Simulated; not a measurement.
Calculated with an electronic-structure code (gas phase, PBE0-D4/def2-TZVP geometries, no zero-point term in ΔE). CCSD(T)/CBS adds triple-zeta CCSD(T) − MP2 to the extrapolated MP2 energy (def2 sets, frozen cores). DFT in def2-TZVPP. B3LYP here is the variant with VWN-RPA as its local correlation; programs differ in this. For Br outer-core shells are correlated without core-valence functions, which leaves a few kJ/mol of doubt a bond. Scalar relativity is left out up to krypton. Each species was taken in one conformer, which may not be the lowest.

`B[SiH2]B(C)[SiH3]` + `CBr` → `B[SiH2]CBr` + `CB[SiH3]`  (formal exchange of groups at the Si–B bond)

`B[SiH2]B(C)[SiH3]`:

```xyz
15

B    -0.417   -0.182   -2.464
Si   -0.535    1.202   -1.031
B    -0.099    0.045    0.576
C    -1.155   -0.940    1.152
Si    1.777    0.156    1.303
H    -1.375   -0.838   -2.753
H     0.626   -0.458   -2.981
H    -1.907    1.775   -0.900
H     0.448    2.309   -1.199
H    -0.927   -1.888    0.630
H    -2.200   -0.711    0.931
H    -1.038   -1.168    2.215
H     1.845    1.404    2.120
H     2.166   -0.985    2.183
H     2.790    0.279    0.217
```

`CBr`:

```xyz
5

C     0.056    0.108   -0.140
Br   -0.529   -1.014    1.321
H     0.980    0.594    0.160
H    -0.723    0.839   -0.334
H     0.216   -0.527   -1.007
```

`B[SiH2]CBr`:

Z-matrix (Å, degrees):
```
Si
C 1 1.884
B 1 2.011 2 113.4
H 1 1.490 2 108.5 3 121.2
H 1 1.490 2 108.6 3 -121.4
Br 2 1.946 1 110.8 3 -179.9
H 2 1.090 1 112.2 3 61.3
H 2 1.090 1 112.2 3 -61.1
H 3 1.196 1 123.7 2 0.5
H 3 1.197 1 119.1 2 -179.6
```

`CB[SiH3]`:

Cartesian coordinates in Å:
```
C 0.239 0.405 -1.508
B -0.281 -0.517 -0.376
Si -0.039 -0.149 1.594
H -0.639 1.040 -1.729
H 0.470 -0.105 -2.446
H 1.045 1.090 -1.239
H -0.906 -1.498 -0.675
H -1.324 -0.270 2.340
H 0.549 1.188 1.895
H 0.888 -1.184 2.144
```

```json
{"level": "PBE-D4", "ΔE (kJ/mol)": "22.7", "difference from CCSD(T)/CBS": "17.9"}
{"level": "r2SCAN-D4", "ΔE (kJ/mol)": "15.4", "difference from CCSD(T)/CBS": "10.6"}
{"level": "PBE0-D4", "ΔE (kJ/mol)": "15.8", "difference from CCSD(T)/CBS": "11.0"}
{"level": "B3LYP-D4", "ΔE (kJ/mol)": "9.7", "difference from CCSD(T)/CBS": "4.9"}
{"level": "ωB97X-V", "ΔE (kJ/mol)": "3.8", "difference from CCSD(T)/CBS": "-1.0"}
{"level": "ωB97M-V", "ΔE (kJ/mol)": "2.3", "difference from CCSD(T)/CBS": "-2.5"}
{"level": "B2PLYP", "ΔE (kJ/mol)": "2.9", "difference from CCSD(T)/CBS": "-1.9"}
{"level": "PBE", "ΔE (kJ/mol)": "19.3", "difference from CCSD(T)/CBS": "14.5"}
{"level": "r2SCAN", "ΔE (kJ/mol)": "14.0", "difference from CCSD(T)/CBS": "9.2"}
{"level": "PBE0", "ΔE (kJ/mol)": "12.5", "difference from CCSD(T)/CBS": "7.7"}
{"level": "B3LYP", "ΔE (kJ/mol)": "4.5", "difference from CCSD(T)/CBS": "-0.3"}
{"level": "HF/def2-TZVPP", "ΔE (kJ/mol)": "-12.3", "difference from CCSD(T)/CBS": "-17.1"}
{"level": "MP2/def2-TZVPP", "ΔE (kJ/mol)": "0.9", "difference from CCSD(T)/CBS": "-3.9"}
{"level": "SCS-MP2/def2-TZVPP", "ΔE (kJ/mol)": "-2.5", "difference from CCSD(T)/CBS": "-7.3"}
{"level": "CCSD/def2-TZVPP", "ΔE (kJ/mol)": "2.3", "difference from CCSD(T)/CBS": "-2.5"}
{"level": "CCSD(T)/def2-TZVPP", "ΔE (kJ/mol)": "5.8", "difference from CCSD(T)/CBS": "1.0"}
{"level": "HF/def2-QZVPP", "ΔE (kJ/mol)": "-12.6", "difference from CCSD(T)/CBS": "-17.4"}
{"level": "MP2/def2-QZVPP", "ΔE (kJ/mol)": "0.2", "difference from CCSD(T)/CBS": "-4.6"}
{"level": "SCS-MP2/def2-QZVPP", "ΔE (kJ/mol)": "-3.1", "difference from CCSD(T)/CBS": "-7.9"}
{"level": "HF/CBS(def2)", "ΔE (kJ/mol)": "-12.7", "difference from CCSD(T)/CBS": "-17.5"}
{"level": "MP2/CBS(def2)", "ΔE (kJ/mol)": "-0.1", "difference from CCSD(T)/CBS": "-4.9"}
{"level": "CCSD/CBS(def2)", "ΔE (kJ/mol)": "1.3", "difference from CCSD(T)/CBS": "-3.5"}
{"level": "CCSD(T)/CBS", "ΔE (kJ/mol)": "4.8", "difference from CCSD(T)/CBS": "0"}
```

Largest T1 diagnostic among the species: 0.015.

The D4 term adds +5.2 kJ/mol with B3LYP and +3.3 kJ/mol with PBE0; it sums over pairs of atoms, weighted by their polarisabilities, and B3LYP, whose exchange is more repulsive, gets the larger term. In def2-TZVPP, CCSD(T) changes the Hartree–Fock value by +18.1 kJ/mol (the triples alone add +3.5 kJ/mol) and MP2 changes it by +13.2 kJ/mol.

CCSD(T)/CBS has its own doubt, a few kJ/mol and more with outer-core shells, so smaller differences from it don't rank the levels.

Wall times of runs on species here (5 to 15 atoms): PBE-D4/def2-TZVPP single point (4 runs), 1.6 to 2.7 s each; r2SCAN-D4/def2-TZVPP single point (4 runs), 2.5 to 5.5 s each; wB97X-V/def2-TZVPP single point (4 runs), 4.3 to 9 s each; wB97M-V/def2-TZVPP single point (4 runs), 6 to 13 s each; MP2/def2-QZVPP single point (4 runs), 9.5 to 22 s each; CCSD(T)/def2-TZVPP single point (4 runs), 6 s to 4.5 min each. They ran on 2 to 4 threads of AMD EPYC 9R45 or Arm Neoverse V2 (where recorded). Some hosts were shared, so the times are rough. The program was a development build.
